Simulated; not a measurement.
Reactions of `CC[SiH](N)F`.

Program: an electronic-structure code. Geometries: PBE0-D4/def2-TZVP. ΔE: electronic, gas phase. CCSD(T)/CBS is the MP2 limit (def2-TZVPP, def2-QZVPP) plus CCSD(T) − MP2 in def2-TZVPP, frozen cores. This one scheme is used for every species. One conformer a species, not always the lowest.

Task: Order these by ΔE at CCSD(T)/CBS, lowest first. (An estimate is asked.)
A. `CC[SiH](N)F` → `CC(F)[SiH2]N`
B. `CC[SiH](N)F` → `CCF` + `N[SiH]`
C. `CC[SiH](N)F` + H₂O → `CC[SiH](O)F` + NH₃
D. `CC[SiH](N)F` + `FCS` → `CCSCF` + `N[SiH2]F`
E. `CC[SiH](N)F` + SiH₄ → `N[SiH](F)C[SiH3]` + CH₄
F. `CC[SiH](N)F` → `CC` + `N[Si]F`
G. `CC[SiH](N)F` → H–F + `CC[Si]N`

Result: E (-15.3 kcal/mol), C (-9.7 kcal/mol), D (+8.5 kcal/mol), F (+31.8 kcal/mol), A (+61.2 kcal/mol), G (+75.6 kcal/mol), B (+93.3 kcal/mol).

Largest T1 diagnostic: 0.015, for `N[SiH]`.

Wall times of runs on species here: MP2/def2-QZVPP single point (9 runs), 7 to 43 s each. They ran on 2 to 4 threads of Arm Neoverse V1 or Arm Neoverse V2 (where recorded). Some shared hosts; development build.
